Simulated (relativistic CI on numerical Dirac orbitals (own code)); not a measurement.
## Calculated levels, Mt52+

Computed by Dirac-Coulomb-Breit CI, KLI orbitals optimised for each configuration, model QED, unscaled Slater integrals (own radial code, finite nucleus).

Configurations in the expansion (outside the closed core [Ar] 3d10): 4s2 4p6 4d10 4f11, 4s2 4p6 4d9 4f12, 4s2 4p6 4d10 4f10 5s, 4s2 4p6 4d8 4f13, 4s2 4p6 4d10 4f9 5s2, 4s2 4p5 4d10 4f12, 4s2 4p6 4d10 4f10 5p, 4s2 4p6 4d10 4f10 5d, 4s2 4p4 4d10 4f13, 4s 4p6 4d10 4f12, 4s2 4p5 4d9 4f13, 4p6 4d10 4f13, 4s 4p6 4d9 4f13, 4s 4p5 4d10 4f13, 4s 4p6 4d10 4f11 5s, 4p6 4d10 4f12 5s. Levels of other configurations are missing.

The lowest level is 4s2 4p6 4d10 4f11 4I°_15/2, with 75 % of that term; Hund's rules for 4s2 4p6 4d10 4f11 give 4I° with J = 15/2, in agreement.

| No. | Configuration | Term | J | E (10³ cm⁻¹) | % | Landé g |
| --- | --- | --- | --- | --- | --- | --- |
| 1 | 4s2 4p6 4d10 4f11 | 4I° | 15/2 | 0.0 | 75 | 1.156 |
| 2 | 4s2 4p6 4d10 4f11 | 2G° | 9/2 | 45.6 | 47 | 1.139 |
| 3 | 4s2 4p6 4d10 4f11 | 2H° | 11/2 | 65.9 | 50 | 1.134 |
| 4 | 4s2 4p6 4d10 4f11 | 2P° | 3/2 | 75.7 | 39 | 1.166 |
| 5 | 4s2 4p6 4d10 4f11 | 2D° | 5/2 | 135.7 | 59 | 1.150 |
| 6 | 4s2 4p6 4d10 4f11 | 2F° | 7/2 | 168.8 | 50 | 1.145 |
| 7 | 4s2 4p6 4d10 4f11 | 4I° | 13/2 | 254.3 | 92 | 1.085 |
| 8 | 4s2 4p6 4d10 4f11 | 2H° | 9/2 | 298.3 | 39 | 1.037 |
| 9 | 4s2 4p6 4d10 4f11 | 4G° | 11/2 | 310.2 | 39 | 1.120 |
| 10 | 4s2 4p6 4d10 4f11 | 4F° | 7/2 | 314.5 | 62 | 1.102 |
| 11 | 4s2 4p6 4d10 4f11 | 2K° | 15/2 | 321.3 | 54 | 1.059 |
| 12 | 4s2 4p6 4d10 4f11 | 4S° | 3/2 | 322.3 | 49 | 1.318 |
| 13 | 4s2 4p6 4d10 4f11 | 4G° | 9/2 | 344.1 | 69 | 1.154 |
| 14 | 4s2 4p6 4d10 4f11 | 2D° | 5/2 | 350.7 | 53 | 1.152 |
| 15 | 4s2 4p6 4d10 4f11 | 2P° | 1/2 | 364.9 | 77 | 0.504 |
| 16 | 4s2 4p6 4d10 4f11 | 2I° | 13/2 | 371.8 | 69 | 1.025 |
| 17 | 4s2 4p6 4d10 4f11 | 2I° | 11/2 | 379.5 | 47 | 1.026 |
| 18 | 4s2 4p6 4d10 4f11 | 2L° | 17/2 | 387.9 | 100 | 1.050 |
| 19 | 4s2 4p6 4d10 4f11 | 4D° | 3/2 | 390.2 | 43 | 0.984 |
| 20 | 4s2 4p6 4d10 4f11 | 4D° | 7/2 | 396.4 | 65 | 1.286 |
| 21 | 4s2 4p6 4d10 4f11 | 2F° | 5/2 | 396.5 | 36 | 0.895 |
| 22 | 4s2 4p6 4d10 4f11 | 2H° | 9/2 | 440.6 | 59 | 0.979 |
| 23 | 4s2 4p6 4d10 4f11 | 2G° | 7/2 | 489.5 | 78 | 0.945 |
| 24 | 4s2 4p6 4d10 4f11 | 4I° | 11/2 | 533.2 | 70 | 1.000 |
| 25 | 4s2 4p6 4d10 4f11 | 4I° | 9/2 | 563.2 | 42 | 0.970 |
| 26 | 4s2 4p6 4d10 4f11 | 2F° | 5/2 | 584.5 | 87 | 0.869 |
| 27 | 4s2 4p6 4d10 4f11 | 4F° | 5/2 | 599.8 | 46 | 1.000 |
| 28 | 4s2 4p6 4d10 4f11 | 4F° | 3/2 | 602.4 | 32 | 1.139 |
| 29 | 4s2 4p6 4d10 4f11 | 2G° | 7/2 | 604.8 | 51 | 0.958 |
| 30 | 4s2 4p6 4d10 4f11 | 2K° | 13/2 | 607.7 | 62 | 0.980 |
| 31 | 4s2 4p6 4d10 4f11 | 2L° | 15/2 | 641.2 | 75 | 0.966 |
| 32 | 4s2 4p6 4d10 4f11 | 2F° | 7/2 | 651.6 | 45 | 1.102 |
| 33 | 4s2 4p6 4d10 4f11 | 2D° | 3/2 | 652.6 | 40 | 0.999 |
| 34 | 4s2 4p6 4d10 4f11 | 4D° | 5/2 | 657.1 | 39 | 1.083 |
| 35 | 4s2 4p6 4d10 4f11 | 4D° | 1/2 | 658.7 | 77 | 0.139 |
| 36 | 4s2 4p6 4d10 4f11 | 2H° | 11/2 | 664.2 | 48 | 1.015 |
| 37 | 4s2 4p6 4d10 4f11 | 2G° | 9/2 | 716.6 | 65 | 1.044 |
| 38 | 4s2 4p6 4d10 4f11 | 2H° | 9/2 | 831.5 | 46 | 0.885 |
| 39 | 4s2 4p6 4d10 4f11 | 2F° | 7/2 | 844.6 | 79 | 1.113 |
| 40 | 4s2 4p6 4d10 4f11 | 2D° | 3/2 | 906.2 | 54 | 0.874 |
| 41 | 4s2 4p6 4d10 4f11 | 2F° | 5/2 | 964.0 | 58 | 0.871 |
| 42 | 4f10(5I) 5s | 6I | 17/2 | 3559.5 | 51 | 1.214 |
| 43 | 4f10(5I) 5s | 4I | 15/2 | 3585.5 | 38 | 1.110 |
| 44 | 4f10(3G) 5s | 4G | 11/2 | 3631.6 | 48 | 1.242 |
| 45 | 4f10(1D) 5s | 2D | 5/2 | 3646.4 | 28 | 1.346 |

Energies count from the lowest computed level; ° marks odd parity. Percentages are summed over parent terms; the parents shown are those of the largest component, closed shells are left out there.

The mean weight of the leading LS term, summed over parents, in these 45 levels is 56 %, and that of the leading jj configuration (from the same eigenvectors) 98 %, so jj coupling describes them better and the LS labels are nominal.

At this charge energies of transitions that change n are usually good to better than 1 %, and those within a shell (Δn = 0) to a few per cent.

LS names give the leading component of a level, which can be under half, so a name can repeat, a term be missing and a line seem to break the LS rules.

Run time: the calculation behind this took 1.8 s (wall time) on one thread (processor not recorded).
